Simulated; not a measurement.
## Cost against result

Saddle point of C2H10Si2, singlet (C₂H₁₀Si₂ (CC[SiH2][SiH3]) → Si₂H₆ ([SiH3][SiH3]) + C₂H₄ (C=C); bonds formed: Si1–H4; bonds broken: Si1–C2, C3–H4), PBE0-D4/def2-TZVP structure:

```
14
angstrom
Si -0.1973 0.3670 1.1485
C 0.1056 -1.4380 -0.1137
C 1.3668 -0.8429 -0.2354
H 1.2670 0.5902 0.4882
H 0.4390 -0.5138 2.1691
H -1.0586 1.1721 2.1267
Si -1.1200 1.3086 -0.7897
H -0.0358 -2.2557 0.5807
H -0.5657 -1.4333 -0.9644
H 1.6540 -0.3748 -1.1708
H 2.1800 -1.1583 0.4085
H -0.3356 0.9699 -2.0122
H -2.5146 0.8179 -0.9849
H -1.1849 2.7909 -0.6505
```

Barriers are electronic and count from the start structure reached by relaxing down the imaginary mode.

Program: an electronic-structure code. Basis: as named in each row. Cores are frozen in the correlated methods. B3LYP uses VWN-RPA correlation. Extrapolation: Hartree–Fock as exp(−7.88 √X), correlation as X^−2.97.

Times are rough, for one single point on 8 threads of a shared host (Intel Xeon Platinum 8488C).

The estimate by CCSD(T) at an estimated basis limit (MP2 extrapolated from triple and quadruple zeta, plus CCSD(T) − MP2 in triple zeta) is 341.6 kJ/mol.

```json
{"method": "HF", "basis": "STO-3G", "time (s)": "under 1", "barrier (kJ/mol)": "695.2", "method less estimate": "353.5"}
{"method": "PBE-D4", "basis": "STO-3G", "time (s)": "under 1", "barrier (kJ/mol)": "484.8", "method less estimate": "143.2"}
{"method": "SPW92", "basis": "def2-SVP", "time (s)": "under 1", "barrier (kJ/mol)": "302.2", "method less estimate": "-39.5"}
{"method": "B3LYP-D4", "basis": "6-31G", "time (s)": "under 1", "barrier (kJ/mol)": "374.4", "method less estimate": "32.7"}
{"method": "PBE-D4", "basis": "def2-SVP", "time (s)": "under 1", "barrier (kJ/mol)": "312.3", "method less estimate": "-29.3"}
{"method": "PBE0-D4", "basis": "def2-SVP", "time (s)": "under 1", "barrier (kJ/mol)": "340.2", "method less estimate": "-1.5"}
{"method": "SPW92", "basis": "def2-TZVPP", "time (s)": "under 1", "barrier (kJ/mol)": "290.5", "method less estimate": "-51.2"}
{"method": "PBE-D4", "basis": "def2-TZVPP", "time (s)": "under 1", "barrier (kJ/mol)": "301.2", "method less estimate": "-40.5"}
{"method": "BLYP-D4", "basis": "def2-TZVPP", "time (s)": "1", "barrier (kJ/mol)": "311.2", "method less estimate": "-30.4"}
{"method": "B3LYP-D4", "basis": "def2-TZVPP", "time (s)": "1", "barrier (kJ/mol)": "334.0", "method less estimate": "-7.7"}
{"method": "BHLYP-D4", "basis": "def2-TZVPP", "time (s)": "1", "barrier (kJ/mol)": "365.8", "method less estimate": "24.2"}
{"method": "wB97M-V", "basis": "def2-SVP", "time (s)": "2", "barrier (kJ/mol)": "351.2", "method less estimate": "9.5"}
{"method": "r2SCAN-D4", "basis": "def2-TZVPP", "time (s)": "2", "barrier (kJ/mol)": "319.2", "method less estimate": "-22.4"}
{"method": "PBE0-D4", "basis": "def2-TZVPP", "time (s)": "2", "barrier (kJ/mol)": "328.6", "method less estimate": "-13.0"}
{"method": "CAM-B3LYP-D4", "basis": "def2-TZVPP", "time (s)": "2", "barrier (kJ/mol)": "352.7", "method less estimate": "11.1"}
{"method": "CCSD(T)", "basis": "def2-SVP", "time (s)": "2", "barrier (kJ/mol)": "362.6", "method less estimate": "21.0"}
{"method": "r2SCAN0-D4", "basis": "def2-TZVPP", "time (s)": "2", "barrier (kJ/mol)": "338.0", "method less estimate": "-3.6"}
{"method": "RPA on PBE", "basis": "def2-TZVPP", "time (s)": "2", "barrier (kJ/mol)": "337.3", "method less estimate": "-4.4"}
{"method": "B2PLYP", "basis": "def2-TZVPP", "time (s)": "3", "barrier (kJ/mol)": "342.3", "method less estimate": "0.6"}
{"method": "PBE-QIDH", "basis": "def2-TZVPP", "time (s)": "3", "barrier (kJ/mol)": "346.4", "method less estimate": "4.8"}
{"method": "B97M-V", "basis": "def2-TZVPP", "time (s)": "3", "barrier (kJ/mol)": "322.1", "method less estimate": "-19.5"}
{"method": "wB97X-V", "basis": "def2-TZVPP", "time (s)": "3", "barrier (kJ/mol)": "353.6", "method less estimate": "12.0"}
{"method": "wB97M-V", "basis": "def2-TZVPP", "time (s)": "3", "barrier (kJ/mol)": "338.1", "method less estimate": "-3.5"}
{"method": "MP2", "basis": "def2-QZVPP", "time (s)": "12", "barrier (kJ/mol)": "339.3", "method less estimate": "-2.4"}
{"method": "CCSD(T)", "basis": "def2-TZVPP", "time (s)": "48", "barrier (kJ/mol)": "342.3", "method less estimate": "0.7"}
```

All methods are single points on the PBE0-D4 structures.

T1 diagnostic: at most 0.017.

Labels in which every atom is bracketed show which atoms are joined, not bond orders.
